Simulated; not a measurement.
Species: Ra. Configuration: [Rn] 7s2. All-electron calculation, non-relativistic Kohn-Sham, exchange-only PBE, spin-polarised, spherical densities, point nucleus; relativity is left out, which matters for an element this heavy. Program: a radial shooting solver on a logarithmic mesh with Libxc functionals.

Radial electron density D(r) = 4 pi r^2 rho(r):

r (bohr),D(r) (e/bohr)
0.002932,31.67
0.00407,50.00
0.005649,73.16
0.007842,96.63
0.01089,111.9
0.01511,112.4
0.02098,105.5
0.02912,115.0
0.04043,147.1
0.05612,161.6
0.07791,140.8
0.1082,145.4
0.1501,150.5
0.2084,104.2
0.2893,108.3
0.4016,93.38
0.5575,41.05
0.774,32.06
1.074,18.74
1.492,8.270
2.07,5.307
2.874,1.985
3.99,0.6993
5.539,0.4244
7.689,0.1508
10.67,0.02236
14.82,0.0009616

D(r) has 4 maxima, at r = 0.0129, 0.0531, 0.133, 0.324 bohr, and minima at 0.0220, 0.0885, 0.237 bohr, inside which lie 1.91, 11.43, 30.80 electrons.

The run behind this took 0.21 s of wall time on one thread (processor not recorded).
